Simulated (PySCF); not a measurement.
## A survey of $^{29}$Si NMR shifts

Theoretical values (PySCF 2.14.0 with density-fitted response routines): structure optimised with GFN2-xTB, NMR shieldings at PBE0/pcSseg-1/GIAO. One averaged value for each set of equivalent atoms, relativity neglected, one conformer, no solvent model.

Shieldings were converted by a linear fit to measured shifts: $^{29}$Si (scatter 8.9 ppm rms, 25.8 ppm with the 6 outliers that the fit left out vs TMS, solution or neat liquid). Occasional misses reach two or three times the rms, and more in compound classes unlike the fitted ones.

(1) Give the $^{29}$Si shifts of `CO[Si]1(CCl)OCCO1`, `CCC[Si](C)(C)O[SiH3]`, `C[SiH2][Si@](N)(O)N([SiH3])[SiH3]`.

(2) Order these by $^{29}$Si shift, lowest first.
A. CS[SiH]1CC=CC1
B. Nc1cccc2c1C=C[SiH2]2
C. C[C@@H](OC=O)[Si@H](O)CCl
D. Cc1cccc2c([SiH3])nnn12
E. C=CCO[Si](O)(O)CCl
F. CO[Si]1(Cl)COCOC1

Answers

(1) 
```
                                                      compound                                     environment  δ (ppm)
                                             CO[Si]1(CCl)OCCO1  silicon bonded to C, 3 O, in a 5-membered ring    -36.5
    [CH3:1][CH2:2][CH2:3][Si:4]([CH3:5])([CH3:6])[O:7][SiH3:8]                   Si4: silicon bonded to 3 C, O      0.6
    [CH3:1][CH2:2][CH2:3][Si:4]([CH3:5])([CH3:6])[O:7][SiH3:8]                   Si8: silicon bonded to O, 3 H    -46.0
[CH3:1][SiH2:2][Si@:3]([NH2:4])([OH:5])[N:6]([SiH3:7])[SiH3:8]               Si3: silicon bonded to 2 N, O, Si    -19.5
[CH3:1][SiH2:2][Si@:3]([NH2:4])([OH:5])[N:6]([SiH3:7])[SiH3:8]            Si7/8: silicon bonded to N, 3 H (×2)    -54.5
[CH3:1][SiH2:2][Si@:3]([NH2:4])([OH:5])[N:6]([SiH3:7])[SiH3:8]               Si2: silicon bonded to C, Si, 2 H    -79.3
```

(2) D (-77.9 ppm, silicon bonded to C, 3 H), E (-53.6 ppm, silicon bonded to C, 3 O), B (-43.4 ppm, silicon bonded to 2 C, 2 H, in a 5-membered ring), C (-34.6 ppm, silicon bonded to 2 C, O, H), F (-23.6 ppm, silicon bonded to 2 C, Cl, O, in a 6-membered ring), A (6.9 ppm, silicon bonded to 2 C, S, H, in a 5-membered ring).

Timing: 9 timed runs behind this (PBE0/pcSseg-1 NMR shielding; inputs of 17 to 24 atoms) needed 29 to 74 s of wall time each (median 50 s), on one thread of various Arm Neoverse and Intel Xeon processors (where recorded). Some hosts were shared with other jobs, which can slow a run.
